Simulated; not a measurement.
Values are calculated unless marked as measured or tabulated.
Initial-state core-level shifts of neutral livermorium when its valence configuration changes from [Rn] 5f14 6d10 7s2 7p4. Level of theory: scalar-relativistic Kohn-Sham, PBE, spin-polarised, spherical densities, point nucleus; open shells are filled with parallel spins first (spin-orbit coupling, left out, can overturn this in heavy ions) (a radial shooting solver on a logarithmic mesh with Libxc functionals). Shifts are changes of the shell-averaged eigenvalues in eV (positive: less bound).

| valence | 1s | 2p | 4d | 5s |
|---|---|---|---|---|
| 5f14 6d10 7p6 | -4.840 | -4.698 | -4.740 | -4.736 |
| 5f13 6d10 7s2 7p5 | -14.865 | -15.630 | -15.839 | -14.903 |
| 5f14 6d10 7s1 7p5 | -2.456 | -2.386 | -2.408 | -2.407 |
| 5f12.5 6d10 7s2 7p5.5 | -22.392 | -23.556 | -23.853 | -22.411 |
| 5f14 6d9 7s2 7p5 | -4.897 | -5.048 | -4.927 | -4.863 |
| 5f13.5 6d10 7s2 7p4.5 | -7.402 | -7.779 | -7.889 | -7.433 |
| 5f13.5 6d10 7s1 7p5.5 | -9.818 | -10.125 | -10.257 | -9.798 |
| 5f13.5 6d9 7s2 7p5.5 | -12.322 | -12.859 | -12.837 | -12.308 |

Timing: 9 timed runs behind this took 0.42 to 0.55 s of wall time each (median 0.46 s), on one thread (processor not recorded).
